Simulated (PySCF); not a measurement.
Ionisation energy of Rn by level of theory

Rn [Rn] (1S) → Rn⁺ [Xe] 4f14 5d10 6s2 6p5 (2P), as a difference of total energies. All numbers are calculated (PySCF 2.14, the spin-free X2C one-electron Hamiltonian (Gaussian nucleus), in ANO-RCC-VTZP (8s7p5d3f2g, 93 functions)). Correlated levels: valence: [Xe] 4f14 5d10 frozen; valence and next inner shell: [Kr] 4d10 4f14 frozen. The calculations carry no spin-orbit coupling.

```
                                method  ionisation energy (eV)
                                   UHF                  10.790
                                   LDA                  11.972
                                   PBE                  11.647
                                  PBE0                  11.707
                                r2SCAN                  11.721
                                  TPSS                  11.667
                                 TPSSh                  11.691
                                PBEsol                  11.703
                         MP2 (valence)                  11.605
                     SCS-MP2 (valence)                  11.557
    MP2 (valence and next inner shell)                  11.808
SCS-MP2 (valence and next inner shell)                  11.695
```

**Question.** How much does correlation contribute at MP2 (valence and next inner shell)?

**Answer.** 11.808 − (10.790) = 1.018 eV, measured against UHF.

A first-order spin-orbit estimate (lowest level to lowest level, LS coupling) adds -1.108 eV.

Errors of the correlated levels include the incompleteness of this basis and the frozen core.

For comparison: 10.748 eV (measured; NIST Atomic Spectra Database, ionization energies).
